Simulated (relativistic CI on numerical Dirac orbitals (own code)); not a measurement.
Radial Dirac CI calculation of Hs III.

Command:

```sh
python run_levels.py task.json out
```

Input:

```
atom Hs  Z=108  charge=2  electrons=106
nucleus A=269  rms_radius_fm=5.9666
hamiltonian dirac-coulomb  breit=on  qed=on  c_scale=1
orbitals kli  potential=per-configuration
slater_scale 1
correlation none
mixing on
grid step=0.0125 r_max=107.9
scf mixing=0.4 start=green max_iterations=150 tolerance=0.0001 node_fill=0.05
configurations
  [Rn] 5f14 6d5 7s
end
```

Output:

```
SCF 1: [Rn] 5f14 6d5 7s
 iter      energy (Ha)   residual   last orbital (Ha)
    1    -42770.187096   3.20e+00     -1.76956
    2    -42829.984021   1.39e+00     -1.12365
    3    -42835.580132   5.17e-01     -0.98613
    4    -42836.415165   2.40e-01     -1.03310
    5    -42836.550593   4.12e-02     -1.03680
    6    -42836.570679   1.06e-02     -1.04678
    7    -42836.571496   3.29e-03     -1.04974
    8    -42836.572214   3.18e-04     -1.05070
    9    -42836.572352   3.80e-04     -1.05094
   10    -42836.572282   3.70e-06     -1.05086
orbital energies (Ha): 5f5/2 -2.5384  5f7/2 -2.3760  6s -4.6977  6p1/2 -3.5002  6p3/2 -2.3764  6d3/2 -1.0712  6d5/2 -0.9886  7s -1.0509
configuration averages (Ha): Dirac-Coulomb, Breit, QED
  6d5 7s                      -42836.572282   68.926147   49.612223
levels: no., configuration, term, J, E (cm-1), weight
   1 6d5 7s                 7S   3                0.0  0.84
   2 6d5 7s                 5G   2            22529.9  0.31
   3 6d5 7s                 5D   3            22550.1  0.23
   4 6d5 7s                 5G   2            27481.5  0.37
   5 6d5 7s                 5G   4            27602.4  0.59
   6 6d5 7s                 5G   6            28981.0  0.82
   7 6d5 7s                 5G   5            29469.5  0.80
   8 6d5 7s                 5G   3            29681.7  0.59
   9 6d5 7s                 5P   1            29967.5  0.48
  10 6d5 7s                 5D   4            35170.1  0.60
  11 6d5 7s                 5S   2            36339.6  0.49
  12 6d5 7s                 5D   0            36853.7  0.95
  13 6d5 7s                 5D   3            37581.4  0.32
  14 6d5 7s                 5P   1            38730.2  0.39
lowest total energy -42718.297273 Ha
end: converged
```

Against the reference input this run has: SCF tolerance 0.0001. The reference run ends at -42718.297276 Ha with Breit and QED terms.

With so few configurations and no correlation, terms lie too far apart (by 10 to 50 % or more near neutrality), their order can be wrong, and levels of other configurations are missing. Terms and fine structure of an open d or f shell near neutrality can be off by tens of per cent either way.
